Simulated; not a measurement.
One change: `C[O][GeH]([F])[SeH]` becomes `C[O][GeH]([CH3])[SeH]`.

PBE0-D4/def2-TZVP geometries, multiplicity 1. Each molecule was computed in one conformer, which needn't be the lowest.

Scalar relativity is left out up to krypton.

```json
{"property": "LUMO energy (PBE/def2-TZVPP) / eV", "`C[O][GeH]([F])[SeH]`": "-1.52"}
{"property": "size of the dipole moment (B3LYP/def2-TZVPP) / D", "`C[O][GeH]([F])[SeH]`": "1.11"}
{"property": "HOMO–LUMO gap (PBE0/def2-TZVPP) / eV", "`C[O][GeH]([F])[SeH]`": "6.93"}
{"property": "HOMO energy (PBE0/def2-TZVPP) / eV", "`C[O][GeH]([F])[SeH]`": "-7.52"}
{"property": "HOMO energy (ωB97M-V/def2-TZVPP) / eV", "`C[O][GeH]([F])[SeH]`": "-9.71"}
{"property": "HOMO energy (B3LYP/def2-TZVPP) / eV", "`C[O][GeH]([F])[SeH]`": "-7.27"}
```

Problem. What does the change do to each property? (Best estimate.)

Solution. The calculation gave: 
| property | `C[O][GeH]([CH3])[SeH]` | shift |
| --- | --- | --- |
| LUMO energy (PBE/def2-TZVPP) / eV | -0.82 | 0.70 |
| size of the dipole moment (B3LYP/def2-TZVPP) / D | 2.08 | 0.97 |
| HOMO–LUMO gap (PBE0/def2-TZVPP) / eV | 7.12 | 0.19 |
| HOMO energy (PBE0/def2-TZVPP) / eV | -7.05 | 0.47 |
| HOMO energy (ωB97M-V/def2-TZVPP) / eV | -9.23 | 0.48 |
| HOMO energy (B3LYP/def2-TZVPP) / eV | -6.79 | 0.48 |

With PBE0 the HOMO rises by 0.47 eV and the LUMO rises by 0.66 eV, so the gap widens by about 0.19 eV. PBE moves the HOMO by 0.45 eV and ωB97M-V by 0.48 eV. Dipoles are sizes alone; their direction can turn.

B3LYP here is the variant with VWN-RPA as its local correlation; programs differ in this.

Spin–orbit coupling is left out; it splits and shifts lone-pair levels of the heavy atoms by tenths of an eV.

Positive LUMOs are unbound, so they and the gaps depend on the basis.

Wall times of runs on species here (10 to 13 atoms): PBE0-D4/def2-TZVPP single point (2 runs), 6.5 to 15 s each on 2 threads, plus one NVIDIA H100 GPU for one of the runs; wB97M-V/def2-TZVPP single point (2 runs), 14 to 23 s each on 2 threads, plus one NVIDIA H100 GPU for one of the runs; PBE0-D4/def2-TZVP relaxation (2 runs), 52 s to 1.9 min each on one NVIDIA H100 GPU, with 2 threads. The processor was AMD EPYC 7R13. The hosts and some GPUs were shared, so the times are rough. The program was a development build.
